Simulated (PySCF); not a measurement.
## Diatomics of Rb with the sixth-period p block

PBE0 with double-zeta basis sets in PySCF, for the lowest determinant that a PBE0 search found; no spin–orbit coupling. De refers to high-spin ground-configuration atoms. A positive dipole means M(−)Rb(+).

```json
{"M": "Pb", "basis": "def2-SVP", "state (unpaired electrons)": "quartet (σ ↑, π ↑↑)", "Re (Å)": "3.489", "ωe (cm⁻¹)": "86.7", "De (eV)": "1.17", "μ (D)": "10.01"}
{"M": "Bi", "basis": "def2-SVP", "state (unpaired electrons)": "triplet (π ↑↑)", "Re (Å)": "3.557", "ωe (cm⁻¹)": "94.7", "De (eV)": "1.01", "μ (D)": "8.93"}
{"M": "At", "basis": "def2-SVP", "state (unpaired electrons)": "singlet (closed shell)", "Re (Å)": "3.315", "ωe (cm⁻¹)": "120", "De (eV)": "3.13", "μ (D)": "11.73"}
```

The shortest bond is that of RbAt (3.315 Å), the longest that of RbBi (3.557 Å). RbAt is bound most strongly (3.13 eV) and RbBi least (1.01 eV).

The state changes along the series, so neighbouring rows are not always alike in their bonding.

These are scalar-relativistic numbers at best; spin–orbit coupling would shift them, the dissociation energy most. States were picked by a PBE0 search and need not be the measured ground states.
